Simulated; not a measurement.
Sm, 62 electrons, occupied as [Xe] 4f6 6s1.75 5d0.25 (fractional occupations, a model configuration). Calculated with a radial shooting solver on a logarithmic mesh with Libxc functionals: Dirac Kohn-Sham, BP86, spin-unpolarised, spherical densities, point nucleus; open shells fill j = l - 1/2 first.

Spin-orbit splittings of the eigenvalues, e(l+1/2) - e(l-1/2), with zeta = 2 splitting/(2l+1) and mean radii in bohr:

[
 {"shell": "2p", "occ.": "6", "splitting (eV)": "603.1", "zeta (eV)": "402.1", "<r> j=l-1/2": "0.08072", "<r> j=l+1/2": "0.08735"},
 {"shell": "3p", "occ.": "6", "splitting (eV)": "122.1", "zeta (eV)": "81.40", "<r> j=l-1/2": "0.2442", "<r> j=l+1/2": "0.2569"},
 {"shell": "3d", "occ.": "10", "splitting (eV)": "26.51", "zeta (eV)": "10.61", "<r> j=l-1/2": "0.2286", "<r> j=l+1/2": "0.2326"},
 {"shell": "4p", "occ.": "6", "splitting (eV)": "26.80", "zeta (eV)": "17.87", "<r> j=l-1/2": "0.5933", "<r> j=l+1/2": "0.6223"},
 {"shell": "4d", "occ.": "10", "splitting (eV)": "4.785", "zeta (eV)": "1.914", "<r> j=l-1/2": "0.6650", "<r> j=l+1/2": "0.6754"},
 {"shell": "4f", "occ.": "6", "splitting (eV)": "0.5353", "zeta (eV)": "0.1529", "<r> j=l-1/2": "1.019", "<r> j=l+1/2": "1.044"},
 {"shell": "5p", "occ.": "6", "splitting (eV)": "3.512", "zeta (eV)": "2.341", "<r> j=l-1/2": "1.599", "<r> j=l+1/2": "1.698"},
 {"shell": "5d", "occ.": "0.25", "splitting (eV)": "0.1684", "zeta (eV)": "0.06735", "<r> j=l-1/2": "3.344", "<r> j=l+1/2": "3.480"},
 {"shell": "6p", "occ.": "0", "splitting (eV)": "0.1861", "zeta (eV)": "0.1241", "<r> j=l-1/2": "5.799", "<r> j=l+1/2": "6.139"}
]

Cost: the run behind this took 0.28 s of wall time on one thread (processor not recorded).
